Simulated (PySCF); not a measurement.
Values are calculated unless marked as measured or tabulated.
**GaSiH6SO3(-)**

GaSiH6SO3(-) is a small molecule, charge -1, singlet. The structure, one conformer, was relaxed in the gas phase by PBE0-D3(BJ)/def2-SVP. No frequency run checks that it is a minimum.

SMILES: [OH][Ga-]([OH])([OH])[S][SiH3]

```xyz
12

O    -0.195    0.277   -2.572
Ga    0.447   -0.420   -1.004
O     1.522   -1.870   -1.323
O     1.216    0.964   -0.057
S    -1.210   -1.114    0.498
Si   -0.897    0.499    1.831
H    -0.535   -0.440   -3.115
H     1.461   -2.440   -0.550
H     0.949    1.789   -0.474
H    -1.126    1.876    1.280
H     0.379    0.490    2.613
H    -1.972    0.361    2.891
```
Atom numbers follow the order of the file, from 1.

Shieldings: GIAO PBE0/aug-pcSseg-1.  Core levels by delta-SCF with SCAN, aug-pcX-2 on the ionised atom and aug-pcseg-1 elsewhere, spin-free X2C (2p3/2 is the spin-free 2p value less a third of a first-order spin-orbit splitting); from the vacuum level, for chosen atoms.

(1) Give the NMR and core-level values of the distinct atoms.

(2) By CAM-B3LYP/def2-SVPD (TDDFT singlets, Tamm-Dancoff triplets, ionisation by delta-SCF), where does absorption start, and what does vertical ionisation take?

Results:

(1) 
```json
{"atoms": "O1", "bonded to": "1 Ga + 1 H", "σ (ppm)": "303.5", "δ (ppm)": "-", "core level (eV)": "1s 532.93"}
{"atoms": "Ga2", "bonded to": "3 O + 1 S", "σ (ppm)": "1501.8", "δ (ppm)": "-", "core level (eV)": "-"}
{"atoms": "O3", "bonded to": "1 Ga + 1 H", "σ (ppm)": "287.0", "δ (ppm)": "-", "core level (eV)": "1s 532.81"}
{"atoms": "O4", "bonded to": "1 Ga + 1 H", "σ (ppm)": "277.7", "δ (ppm)": "-", "core level (eV)": "1s 532.81"}
{"atoms": "S5", "bonded to": "1 Ga + 1 Si", "σ (ppm)": "820.9", "δ (ppm)": "-", "core level (eV)": "2p3/2 163.67"}
{"atoms": "Si6", "bonded to": "1 S + 3 H", "σ (ppm)": "419.2", "δ (ppm)": "-", "core level (eV)": "2p3/2 102.78"}
{"atoms": "H7", "bonded to": "1 O", "σ (ppm)": "32.54", "δ (ppm)": "-", "core level (eV)": "-"}
{"atoms": "H8", "bonded to": "1 O", "σ (ppm)": "32.48", "δ (ppm)": "-", "core level (eV)": "-"}
{"atoms": "H9", "bonded to": "1 O", "σ (ppm)": "31.95", "δ (ppm)": "-", "core level (eV)": "-"}
{"atoms": "H10 H11 H12", "bonded to": "1 Si", "σ (ppm)": "26.54", "δ (ppm)": "-", "core level (eV)": "-"}
```

Values are those of this one static structure, with the three H of a rotating XH3 group averaged; atoms that internal rotation interchanges would show their mean in an NMR spectrum.

(2) The lowest singlet lies at 5.39 eV (f 0.052), the strongest of the first 6 at 5.90 eV (f 0.163), the lowest triplet at 5.16 eV; vertical ionisation takes 4.96 eV.

Shieldings and excitations lack spin-orbit coupling, which matters at and next to atoms heavier than Zn. Excited states of gas-phase anions may lie above the detachment limit and hang on the basis.

The 3 runs behind this took 5.6 min in all, one thread each of Arm Neoverse V1 on a shared host, launched as `OMP_NUM_THREADS=1 python cluster_run.py task.json out`.
